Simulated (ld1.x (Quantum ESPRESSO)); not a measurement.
PBEsol PAW dataset for Ag (Z = 47), non-relativistic all-electron reference.

Input for ld1.x (Quantum ESPRESSO) 7.5:

```
&input
   title='Ag', zed=47., rel=0, dft='PBESOL', iswitch=3,
   config='[Kr] 4d10 5s1 5p0',
   nld=3, rlderiv=1.95, eminld=-8.0, emaxld=5.0, deld=0.04
 /
 &inputp
   pseudotype=3, lpaw=.true., tm=.true., lloc=-2, rcloc=1.45,
   nlcc=.true., new_core_ps=.true., rcore=1.25,
   which_augfun='PSQ', rmatch_augfun_nc=.true.,
   file_pseudopw='Ag.UPF', file_wfcaegen='ae.wfc', file_wfcncgen='nc.wfc', file_beta='beta', file_chi='chi', file_wfcusgen='us.wfc'
 /
6
4S  1  0   2.00   0.00  1.45  1.65  0.0
5S  2  0   1.00   0.00  1.45  1.65  0.0
4P  2  1   6.00   0.00  1.65  1.80  0.0
5P  3  1   0.00   0.00  1.65  1.80  0.0
4D  3  2  10.00   0.00  1.45  1.65  0.0
4D  3  2   0.00   1.20  1.45  1.65  0.0
 &test
   configts(1)='4s2 4p6 4d10 5s1 5p0'
 /
```

Command:

```bash
ld1.x < Ag.in > Ag.out
```

The program printed (shortened: banner, matrices, multipoles, cross overlaps and the repeated all-electron block are left out):

```
[... start of the log left out ...]
     s(4P/4P) =  1.000000  <r> =   1.0148  <r2> =    1.1822  r(max) =   0.8824
     s(3D/3D) =  1.000000  <r> =   0.3457  <r2> =    0.1422  r(max) =   0.2725
     s(4D/4D) =  1.000000  <r> =   1.4015  <r2> =    2.4426  r(max) =   1.0252
     s(5S/5S) =  1.000000  <r> =   3.3050  <r2> =   12.7603  r(max) =   2.6178
     s(5P/5P) =  1.000000  <r> =   5.4398  <r2> =   36.4044  r(max) =   3.8569

     ------------------------ End of All-electron run ------------------------

     --------------------- Generating PAW atomic setup --------------------

      Generating local potential from pseudized AE potential:
      Matching radius rcloc =   1.4500
      Enforcing V''(0)=0 (lloc=-2)

      Local pseudo, rcloc= 1.455 Estimated cut-off energy=    15.37 Ry

      Computing core charge for nlcc:

       r > 1.25 : true rho core
      Core charge pseudized with two Bessel functions
      Integrated core pseudo-charge :   0.29
      Wfc-us  4S rcutus= 1.648  Estimated cut-off energy=    20.64 Ry
      Wfc-us  5S rcutus= 1.648  Estimated cut-off energy=    41.89 Ry
      Wfc-us  4P rcutus= 1.822  Estimated cut-off energy=    26.22 Ry
      Wfc-us  5P rcutus= 1.822  Estimated cut-off energy=    49.00 Ry
      Wfc-us  4D rcutus= 1.648  Estimated cut-off energy=    42.71 Ry
      Wfc-us  4D rcutus= 1.648  Estimated cut-off energy=    59.54 Ry

     Required augmentation: PSQ   radius:    1.800000

 %%%%%%%%%%%%%%%%%%%%%%%%%%%%%%%%%%%%%%%%%%%%%%%%%%%%%%%%%%%%%%%%%%%%%%%%%%%%%%
     Error in routine find_q (1):
     problem finding q
 %%%%%%%%%%%%%%%%%%%%%%%%%%%%%%%%%%%%%%%%%%%%%%%%%%%%%%%%%%%%%%%%%%%%%%%%%%%%%%

     stopping ...
```

The run stopped because no Bessel wave vectors were found for the pseudised augmentation function at its matching radius.

The run took about 0.6 s on one core of a shared server CPU.
